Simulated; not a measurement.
Results of a calculation; reference values are marked as such.
Pu, configuration [Rn] 5f6 7s2. Code: a radial shooting solver on a logarithmic mesh with Libxc functionals. Model: Dirac Kohn-Sham, LDA (Slater exchange, Perdew-Wang correlation), spin-unpolarised, spherical densities, finite nucleus; open shells are shared between the two j in proportion to 2j + 1; Fermi nuclear charge, rms radius 5.8948 fm.

Spin-orbit splittings of the eigenvalues, e(l+1/2) - e(l-1/2), with zeta = 2 splitting/(2l+1) and mean radii in bohr:

shell,occ.,splitting (eV),zeta (eV),<r> j=l-1/2,<r> j=l+1/2
2p,6,4256,2838,0.04414,0.05464
3p,6,986.1,657.4,0.1337,0.1526
3d,10,197.9,79.16,0.1313,0.1369
4p,6,260.1,173.4,0.3071,0.3443
4d,10,47.55,19.02,0.3400,0.3510
4f,14,12.63,3.607,0.3380,0.3434
5p,6,63.60,42.40,0.6635,0.7436
5d,10,9.451,3.780,0.8280,0.8564
5f,6,1.014,0.2897,1.412,1.487
6p,6,9.947,6.631,1.593,1.858

Timing: the run behind this took 0.23 s of wall time on one thread (processor not recorded).
